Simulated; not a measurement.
A set of 12 reactions (group exchange), with CCSD(T)/CBS values in kJ/mol:

| reaction | ΔE |
| --- | --- |
| `C=C(F)[SiH2]S` + `C=C=CO` → `C=C=C(O)[SiH2]S` + `C=CF` | -12.1 |
| `BCO[SiH2][SiH3]` + `[CH3][InH2]` → `[SiH3][SiH2][CH2][InH2]` + `BCO` | 57.0 |
| `NCO[SiH2]N` + `[AlH3]` → `NCO[SiH2][AlH2]` + NH₃ | 70.1 |
| `CC(Cl)[SiH2]Cl` + `Cl[SiH2]Cl` → `Cl[SiH2][SiH](Cl)Cl` + `CCCl` | 2.2 |
| `N#CCC(=N)I` + `CC` → `CCCC#N` + `N=CI` | 18.0 |
| `N[SiH2]B(N)O` + `CC` → `CCB(N)O` + `N[SiH3]` | -10.3 |
| `OB(Cl)[NH][GeH3]` + `C[CH2][AlH2]` → `C[CH]([AlH2])B(O)Cl` + `[NH2][GeH3]` | 66.0 |
| `C#[C][In]([CH3])[CH3]` + `C#[C][GeH]([C]#C)[C]#C` → `C#[C][Ge]([C]#C)([C]#C)[C]#C` + `[CH3][InH][CH3]` | 30.9 |
| `CCB(N)F` + `CCCCl` → `CCCCCCl` + `NBF` | 34.8 |
| `O=[C](S)[GeH3]` + `CCCF` → `F[CH2][GeH3]` + `CCC(=O)S` | -3.7 |
| `CC(Cl)[SiH2]Cl` + `[AlH3]` → `C[CH]([AlH2])[SiH2]Cl` + HCl | -82.9 |
| `N[SiH2]C[SiH3]` + `[AlH3]` → `[AlH2][SiH2]C[SiH3]` + NH₃ | 34.4 |

Computed with an electronic-structure code on PBE0-D4/def2-TZVP structures; ΔE is electronic, products minus reactants. CCSD(T)/CBS adds triple-zeta CCSD(T) − MP2 to the extrapolated MP2 energy (def2 sets, frozen cores). This one scheme is used for every species. DFT in def2-TZVPP. B3LYP here is the variant with VWN-RPA as its local correlation; programs differ in this. Elements past krypton have def2 core potentials. For Ge, I, In outer-core shells are correlated without core-valence functions, which leaves a few kJ/mol of doubt a bond. Scalar relativity is left out up to krypton. One conformer a species, not always the lowest. Close contacts that the SMILES don't draw, and that count in the energies: O···B 1.68 Å in `BCO`; Cl···Al 2.56 Å in `C[CH]([AlH2])B(O)Cl`; Cl···Al 2.56 Å in `C[CH]([AlH2])[SiH2]Cl`.

Task: Give the mean, mean absolute and largest difference (level minus CCSD(T)/CBS, kJ/mol) for: PBE-D4, B3LYP-D4, ωB97M-V, B2PLYP, r2SCAN, PBE0, B3LYP, MP2/def2-TZVPP, CCSD/def2-TZVPP, CCSD(T)/def2-TZVPP, MP2/def2-QZVPP, SCS-MP2/def2-QZVPP, HF/CBS(def2), CCSD/CBS(def2). (An estimate is asked.)

Result: The calculation gave: 
| level | mean | mean absolute | largest |
| --- | --- | --- | --- |
| PBE-D4 | -5.9 | 9.7 | -25.9 |
| B3LYP-D4 | 2.7 | 4.9 | 20.9 |
| ωB97M-V | 0.8 | 3.6 | 8.0 |
| B2PLYP | 4.0 | 4.7 | 19.7 |
| r2SCAN | -1.3 | 4.1 | -8.9 |
| PBE0 | -3.3 | 5.9 | -14.6 |
| B3LYP | 4.9 | 7.1 | 29.1 |
| MP2/def2-TZVPP | 0.8 | 4.6 | 9.6 |
| CCSD/def2-TZVPP | 1.7 | 3.6 | 13.0 |
| CCSD(T)/def2-TZVPP | 0.0 | 1.1 | 3.1 |
| MP2/def2-QZVPP | 0.9 | 4.3 | 9.9 |
| SCS-MP2/def2-QZVPP | 3.5 | 5.3 | 15.3 |
| HF/CBS(def2) | 13.3 | 18.8 | 71.0 |
| CCSD/CBS(def2) | 1.7 | 3.0 | 10.0 |

The largest T1 diagnostic in the set is 0.016, for `O=[C](S)[GeH3]` (customary mark 0.02).

CCSD(T)/CBS is a level of theory with its own doubt, and the functionals carry their triple-zeta basis error, so these figures describe this set and don't rank the functionals.

Wall times of runs on species here (2 to 17 atoms): PBE-D4/def2-TZVPP single point (43 runs), 0.25 to 4.6 s each on 2 to 4 threads, plus one NVIDIA H100 GPU for 3 of the runs; B3LYP-D4/def2-TZVPP single point (43 runs), 0.25 to 9 s each on 2 to 4 threads, plus one NVIDIA H100 GPU for 3 of the runs; wB97M-V/def2-TZVPP single point (43 runs), 0.8 to 19 s each on 2 to 4 threads, plus one NVIDIA H100 GPU for 3 of the runs; MP2/def2-QZVPP single point (37 runs), 4.3 to 39 s each on 2 to 4 threads, plus one NVIDIA H100 GPU for 3 of the runs; CCSD(T)/def2-QZVPP single point (6 runs), 0.95 s to 4.8 min each on 2 to 4 threads; PBE0-D4/def2-TZVP vibrational analysis (37 runs), 1.5 s to 5.1 min each on 2 to 4 threads, plus one NVIDIA H100 GPU for one of the runs. They ran on various AMD EPYC, Arm Neoverse and Intel Xeon processors (where recorded). Some hosts and some GPUs were shared, so the times are rough. The program was a development build.
